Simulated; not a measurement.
Harmonic frequencies (cm⁻¹) at PBE0-D4/def2-TZVP from the program: 530.

Task: Which molecule is it?
A. `c1cnoc1`
B. `[O]=[Sn]`
C. `[F][In]`
D. `IC(I)(I)I`

Result: C.

Wall times of runs on species here: PBE0-D4/def2-TZVP vibrational analysis (4 runs), 7.5 s to 1.7 min each. They ran on 2 to 4 threads of AMD EPYC 7R13 or Arm Neoverse V2, plus one NVIDIA H100 GPU for one of the runs. Shared hosts and GPUs; development build.
